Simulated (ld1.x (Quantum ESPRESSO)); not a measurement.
## Pseudopotential generation for protactinium (Pa): TM, PBE, scalar-relativistic.

ld1.x (Quantum ESPRESSO) 7.5 was run on this input:

```
&input
   title='Pa', zed=91., rel=1, dft='PBE', iswitch=3,
   config='[Rn] 5f2 6d1 7s1.75 7p0.25',
   nld=4, rlderiv=3.65, eminld=-2.0, emaxld=5.0, deld=0.02
 /
 &inputp
   pseudotype=2, tm=.true., lloc=0,
   nlcc=.false.,
   file_pseudopw='Pa.UPF', file_wfcaegen='ae.wfc', file_wfcncgen='nc.wfc', file_beta='beta', file_chi='chi'
 /
4
7P  2  1   0.25   0.00  3.15  3.15  0.0
6D  3  2   1.00   0.00  2.85  2.85  0.0
5F  4  3   2.00   0.00  1.25  1.25  0.0
7S  1  0   1.75   0.00  3.35  3.35  0.0
 &test
   configts(1)='5f2 6d1 7s1.75 7p0.25'
 /
```

Command:

```bash
ld1.x < Pa.in > Pa.out
```

Resulting log (shortened: banner, matrices, multipoles, cross overlaps and the repeated all-electron block are left out):

```
Program LD1 v.7.5
     --------------------------- All-electron run ----------------------------

     Pa
     scalar relativistic calculation

     atomic number is 91.00
     dft =PBE   lsd =0 sic =0 latt =0  beta=0.20 tr2=1.0E-14
     Exchange-correlation= PBE
                           (   1   4   3   4   0   0   0)
     mesh =1291 r(mesh) = 100.90107 a.u. xmin = -7.00 dx = 0.01250
     1 Ry =  13.60569312 eV, c = 137.03599908

     n l     nl                  e(Ry)          e(Ha)          e(eV)
     1 0     1S 1( 2.00)     -8309.3938     -4154.6969   -113055.0626
     2 0     2S 1( 2.00)     -1547.1341      -773.5670    -21049.8313
     2 1     2P 1( 6.00)     -1289.2412      -644.6206    -17541.0202
     3 0     3S 1( 2.00)      -389.1191      -194.5595     -5294.2344
     3 1     3P 1( 6.00)      -317.3644      -158.6822     -4317.9625
     4 0     4S 1( 2.00)       -98.4250       -49.2125     -1339.1407
     4 1     4P 1( 6.00)       -74.9886       -37.4943     -1020.2712
     3 2     3D 1(10.00)      -254.2799      -127.1400     -3459.6544
     5 0     5S 1( 2.00)       -21.6819       -10.8409      -294.9970
     5 1     5P 1( 6.00)       -14.4987        -7.2494      -197.2649
     4 2     4D 1(10.00)       -51.1091       -25.5546      -695.3750
     6 0     6S 1( 2.00)        -3.3829        -1.6914       -46.0265
     5 2     5D 1(10.00)        -6.8688        -3.4344       -93.4543
     4 3     4F 1(14.00)       -25.6676       -12.8338      -349.2254
     6 1     6P 1( 6.00)        -1.6720        -0.8360       -22.7485
     5 3     5F 1( 2.00)        -0.1977        -0.0989        -2.6902
     6 2     6D 1( 1.00)        -0.1938        -0.0969        -2.6367
     7 0     7S 1( 1.75)        -0.3220        -0.1610        -4.3804
     7 1     7P 1( 0.25)        -0.0983        -0.0491        -1.3372

     final scf error:  9.8E-15 reached in  35 iterations

     Etot =  -54411.777138 Ry,  -27205.888569 Ha, -740309.942018 eV

     Ekin =   63786.943715 Ry,   31893.471858 Ha,  867865.581442 eV
     Encl = -137563.338734 Ry,  -68781.669367 Ha,-1871644.571784 eV
     Eh   =   20289.945028 Ry,   10144.972514 Ha,  276058.765538 eV
     Exc  =    -925.327148 Ry,    -462.663574 Ha,  -12589.717215 eV

     normalization and overlap integrals

     s(1S/1S) =  1.000000  <r> =   0.0139  <r2> =    0.0003  r(max) =   0.0082
     s(2S/2S) =  1.000000  <r> =   0.0582  <r2> =    0.0040  r(max) =   0.0492
     s(2P/2P) =  1.000000  <r> =   0.0541  <r2> =    0.0036  r(max) =   0.0419
     s(3S/3S) =  1.000000  <r> =   0.1502  <r2> =    0.0258  r(max) =   0.1390
     s(3P/3P) =  1.000000  <r> =   0.1543  <r2> =    0.0276  r(max) =   0.1407
     s(4S/4S) =  1.000000  <r> =   0.3258  <r2> =    0.1197  r(max) =   0.3093
     s(4P/4P) =  1.000000  <r> =   0.3506  <r2> =    0.1395  r(max) =   0.3293
     s(3D/3D) =  1.000000  <r> =   0.1403  <r2> =    0.0230  r(max) =   0.1152
     s(5S/5S) =  1.000000  <r> =   0.6818  <r2> =    0.5194  r(max) =   0.6467
     s(5P/5P) =  1.000000  <r> =   0.7680  <r2> =    0.6617  r(max) =   0.7147
     s(4D/4D) =  1.000000  <r> =   0.3642  <r2> =    0.1526  r(max) =   0.3334
     s(6S/6S) =  1.000000  <r> =   1.5090  <r2> =    2.5430  r(max) =   1.3863
     s(5D/5D) =  1.000000  <r> =   0.9067  <r2> =    0.9337  r(max) =   0.8201
     s(4F/4F) =  1.000000  <r> =   0.3622  <r2> =    0.1539  r(max) =   0.2906
     s(6P/6P) =  1.000000  <r> =   1.8628  <r2> =    3.9062  r(max) =   1.6514
     s(5F/5F) =  1.000000  <r> =   1.6084  <r2> =    3.3351  r(max) =   1.1070
     s(6D/6D) =  1.000000  <r> =   3.2997  <r2> =   13.0369  r(max) =   2.4636
     s(7S/7S) =  1.000000  <r> =   4.1136  <r2> =   19.1216  r(max) =   3.5400
     s(7P/7P) =  1.000000  <r> =   6.1243  <r2> =   43.1007  r(max) =   5.0236

     ------------------------ End of All-electron run ------------------------

     --------------------- Generating NC pseudopotential ---------------------

      Generating local pot.: lloc=0, matching radius rcloc =   3.3500

      Wfc   7P  rcut= 3.124  Using Troullier-Martins method

      Wfc   6D  rcut= 2.827  Using Troullier-Martins method

      Wfc   5F  rcut= 1.239  Using Troullier-Martins method

     ------------------- End of pseudopotential generation -------------------

     Computing logarithmic derivative in   3.65249
     Computing logarithmic derivative in   3.65249
     Computing the partial wave expansion
       no projector for channel:   0
     R is outside the sphere for l=    1 j= 0.00
     R is outside the sphere for l=    2 j= 0.00
     R is outside the sphere for l=    3 j= 0.00

     ---------------------- Testing the pseudopotential ----------------------

     Pa
     scalar relativistic calculation

     atomic number is 91.00   valence charge is  5.00
     dft =PBE   lsd =0 sic =0 latt =0  beta=0.20 tr2=1.0E-14
     mesh =1291 r(mesh) = 100.90107 xmin = -7.00 dx = 0.01250

     n l     nl             e AE (Ry)        e PS (Ry)    De AE-PS (Ry)
     4 3     5F   1( 2.00)       -0.19772       -0.19761       -0.00012
     3 2     6D   1( 1.00)       -0.19379       -0.19379       -0.00000
     1 0     7S   1( 1.75)       -0.32195       -0.32195        0.00000
     2 1     7P   1( 0.25)       -0.09828       -0.09828       -0.00000

     eps = 7.3E-15  iter = 34

     Etot =  -54411.777138 Ry,  -27205.888569 Ha, -740309.942018 eV
     Etotps =    -8.262257 Ry,      -4.131129 Ha,    -112.413739 eV

     Ekin =      21.315802 Ry,      10.657901 Ha,     290.016260 eV
     Encl =     -12.284387 Ry,      -6.142193 Ha,    -167.137596 eV
     Ehrt =       7.746588 Ry,       3.873294 Ha,     105.397694 eV
     Ecxc =      -2.266661 Ry,      -1.133330 Ha,     -30.839491 eV
     Epseu=     -22.773599 Ry,     -11.386800 Ha,    -309.850606 eV

     ---------------------- End of pseudopotential test ----------------------
```

Note: ghost state, extra bound levels that the all-electron valence spectrum of the same l lacks: p at -38.4 eV. A true bound ghost makes a file unfit for plane-wave use.

Generation and configuration tests took about 4.8 s on one core of a shared server CPU.

Transferability test of the new file with ld1.x, input:

```
&input
   title='Pa', zed=91., rel=1, dft='PBE', iswitch=2,
   config='[Rn] 5f2 6d1 7s1.75 7p0.25'
 /
 &test
   file_pseudo='Pa.UPF', nconf=8,
   configts(1)='5f2 6d1 7s1.75 7p0.25',
   configts(2)='5f2 6d1 7s2 7p0',
   configts(3)='5f2 6d1 7s1 7p0',
   configts(4)='5f2 6d1 7s0 7p0',
   configts(5)='5f2 6d0 7s2 7p0',
   configts(6)='5f3 6d1 7s0 7p0',
   configts(7)='5f2 6d1 7s0 7p2',
   configts(8)='5f2 6d1 7s1.5 7p0'
 /
```

```bash
ld1.x < Pa.test.in > Pa.test.out
```

Pseudopotential blocks of its output, shortened (energy terms left out):

```
     ---------------------- Testing the pseudopotential ----------------------

     n l     nl             e AE (Ry)        e PS (Ry)    De AE-PS (Ry)
     4 3     5F   1( 2.00)       -0.19772       -0.19761       -0.00012
     3 2     6D   1( 1.00)       -0.19379       -0.19379       -0.00000
     1 0     7S   1( 1.75)       -0.32195       -0.32195        0.00000
     2 1     7P   1( 0.25)       -0.09828       -0.09828       -0.00000

     eps = 5.7E-15  iter = 34

     Etot =  -54411.777138 Ry,  -27205.888569 Ha, -740309.942017 eV
     Etotps =    -8.262257 Ry,      -4.131129 Ha,    -112.413739 eV

     ---------------------- End of pseudopotential test ----------------------

          ---------------------- Testing the pseudopotential ----------------------

     n l     nl             e AE (Ry)        e PS (Ry)    De AE-PS (Ry)
     4 3     5F   1( 2.00)       -0.17264       -0.17294        0.00030
     3 2     6D   1( 1.00)       -0.17386       -0.17411        0.00026
     1 0     7S   1( 2.00)       -0.30586       -0.30579       -0.00007
     2 1     7P   1( 0.00)       -0.08557       -0.08533       -0.00025

     eps = 4.0E-15  iter = 28

     Etot =  -54411.832581 Ry,  -27205.916291 Ha, -740310.696358 eV
     Etotps =    -8.317751 Ry,      -4.158876 Ha,    -113.168769 eV
     dEtot_ae =      -0.055443 Ry
     dEtot_ps =      -0.055494 Ry,   Delta E=       0.000051 Ry

     ---------------------- End of pseudopotential test ----------------------

          ---------------------- Testing the pseudopotential ----------------------

     n l     nl             e AE (Ry)        e PS (Ry)    De AE-PS (Ry)
     4 3     5F   1( 2.00)       -0.60702       -0.60661       -0.00040
     3 2     6D   1( 1.00)       -0.57425       -0.57364       -0.00062
     1 0     7S   1( 1.00)       -0.67047       -0.66822       -0.00225
     2 1     7P   1( 0.00)       -0.38894       -0.38697       -0.00197

     eps = 7.7E-15  iter = 32

     Etot =  -54411.348346 Ry,  -27205.674173 Ha, -740304.108003 eV
     Etotps =    -7.833796 Ry,      -3.916898 Ha,    -106.584219 eV
     dEtot_ae =       0.428792 Ry
     dEtot_ps =       0.428462 Ry,   Delta E=       0.000330 Ry

     ---------------------- End of pseudopotential test ----------------------

          ---------------------- Testing the pseudopotential ----------------------

     n l     nl             e AE (Ry)        e PS (Ry)    De AE-PS (Ry)
     4 3     5F   1( 2.00)       -1.10799       -1.10729       -0.00071
     3 2     6D   1( 1.00)       -1.02887       -1.01496       -0.01391  !
     1 0     7S   1( 0.00)       -1.07505       -1.04985       -0.02520  !
     2 1     7P   1( 0.00)       -0.73429       -0.71630       -0.01799  !

     eps = 4.3E-15  iter =  9

     Etot =  -54410.479229 Ry,  -27205.239614 Ha, -740292.283058 eV
     Etotps =    -6.975197 Ry,      -3.487598 Ha,     -94.902386 eV
     dEtot_ae =       1.297910 Ry
     dEtot_ps =       1.287061 Ry,   Delta E=       0.010849 Ry

     ---------------------- End of pseudopotential test ----------------------

          ---------------------- Testing the pseudopotential ----------------------

     n l     nl             e AE (Ry)        e PS (Ry)    De AE-PS (Ry)
     4 3     5F   1( 2.00)       -0.69914       -0.71700        0.01787  !
     3 2     6D   1( 0.00)       -0.63455       -0.62736       -0.00719  !
     1 0     7S   1( 2.00)       -0.71587       -0.71411       -0.00176
     2 1     7P   1( 0.00)       -0.41871       -0.42180        0.00309

     eps = 5.2E-15  iter = 33

     Etot =  -54411.437021 Ry,  -27205.718511 Ha, -740305.314490 eV
     Etotps =    -7.924448 Ry,      -3.962224 Ha,    -107.817614 eV
     dEtot_ae =       0.340117 Ry
     dEtot_ps =       0.337809 Ry,   Delta E=       0.002308 Ry

     ---------------------- End of pseudopotential test ----------------------

          ---------------------- Testing the pseudopotential ----------------------

     n l     nl             e AE (Ry)        e PS (Ry)    De AE-PS (Ry)
     4 3     5F   1( 3.00)       -0.35503       -0.30004       -0.05499  !
     3 2     6D   1( 1.00)       -0.46017       -0.44315       -0.01701  !
     1 0     7S   1( 0.00)       -0.59298       -0.58481       -0.00817  !
     2 1     7P   1( 0.00)       -0.34377       -0.33663       -0.00714  !

     eps = 9.2E-15  iter =  9

     Etot =  -54411.194964 Ry,  -27205.597482 Ha, -740302.021139 eV
     Etotps =    -7.651609 Ry,      -3.825805 Ha,    -104.105445 eV
     dEtot_ae =       0.582174 Ry
     dEtot_ps =       0.610648 Ry,   Delta E=      -0.028475 Ry

     ---------------------- End of pseudopotential test ----------------------

          ---------------------- Testing the pseudopotential ----------------------

     n l     nl             e AE (Ry)        e PS (Ry)    De AE-PS (Ry)
     4 3     5F   1( 2.00)       -0.35755       -0.35083       -0.00672  !
     3 2     6D   1( 1.00)       -0.31580       -0.30685       -0.00895  !
     1 0     7S   1( 0.00)       -0.41545       -0.40970       -0.00576  !
     2 1     7P   1( 2.00)       -0.16991       -0.16990       -0.00001

     eps = 8.5E-15  iter = 19

     Etot =  -54411.365624 Ry,  -27205.682812 Ha, -740304.343090 eV
     Etotps =    -7.854319 Ry,      -3.927159 Ha,    -106.863451 eV
     dEtot_ae =       0.411514 Ry
     dEtot_ps =       0.407939 Ry,   Delta E=       0.003575 Ry

     ---------------------- End of pseudopotential test ----------------------

          ---------------------- Testing the pseudopotential ----------------------

     n l     nl             e AE (Ry)        e PS (Ry)    De AE-PS (Ry)
     4 3     5F   1( 2.00)       -0.38040       -0.38004       -0.00036
     3 2     6D   1( 1.00)       -0.36634       -0.36661        0.00027
     1 0     7S   1( 1.50)       -0.48268       -0.48243       -0.00026
     2 1     7P   1( 0.00)       -0.23099       -0.23044       -0.00055

     eps = 3.6E-15  iter = 27

     Etot =  -54411.636066 Ry,  -27205.818033 Ha, -740308.022634 eV
     Etotps =    -8.121173 Ry,      -4.060587 Ha,    -110.494189 eV
     dEtot_ae =       0.141072 Ry
     dEtot_ps =       0.141084 Ry,   Delta E=      -0.000012 Ry

     ---------------------- End of pseudopotential test ----------------------
```
